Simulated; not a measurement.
The same path of CH4OZn + H2 (9 atoms, charge 0, multiplicity 1) was run twice with different band settings. Lost on the way: H4–H5. Made: Zn1–H5, O2–H4.

Level of theory: UKS PBE0-D4/def2-SVP.

Relaxed end points:

```xyz
9
Properties=species:S:1:pos:R:3
Zn 0.550 0.126 -0.187
O 0.029 0.939 -1.689
C 1.127 -0.863 1.362
H -2.252 0.592 -1.517
H -3.005 0.530 -1.390
H -0.180 1.875 -1.616
H 2.203 -1.091 1.308
H 0.947 -0.293 2.287
H 0.581 -1.816 1.442
```

```xyz
9
Properties=species:S:1:pos:R:3
Zn -0.945 -0.499 0.068
O -0.378 1.305 -1.126
C 0.736 -0.730 1.057
H -0.855 1.451 -1.951
H -2.387 -0.678 -0.524
H 0.553 1.469 -1.315
H 1.602 -0.828 0.378
H 0.941 0.135 1.713
H 0.732 -1.626 1.698
```

Common settings: movable images 9; climbing image yes; spring 5.0 eV/Å²; optimiser quadratic models (default); start path through a guess of the saddle point; iteration limit 60; end points relaxed.

| run | force threshold |
| --- | --- |
| 1 | 0.05 eV/Å |
| 2 | 0.5 eV/Å |

Task: What does each run give, and how far can it be trusted?

Result: Run 1: converged after 16 iterations, highest image 0.799 eV above the first end. A vibrational analysis at the climbing image gives one clearly imaginary mode, 1086i cm⁻¹: a first-order saddle point.
Run 2: converged after 10 iterations, highest image 0.795 eV above the first end. The threshold of 0.5 eV/Å is loose, so the images may lie well off the minimum-energy path. The order of the stationary point at the top wasn't checked.
The orbitals were unrestricted but ended closed-shell.

Wall-clock times: PBE0-D4/def2-SVP relaxation (2 runs, 9 atoms), 17 to 31 s each; PBE0-D4/def2-SVP vibrational analysis, 41 s; PBE0-D4/def2-SVP path search (2 runs, 9 atoms), 2 to 3.1 min each. They ran on 2 threads of AMD EPYC 9R45 (Zen 5). Launch command: `dft run input.yaml --threads 2 --pin off --max-ram 3072MiB --backend cpu --events-out ev --progress --plain --runs-dir out`. Each time covers all that its run computed. The hosts were shared, so the times are rough. The program was a development build.
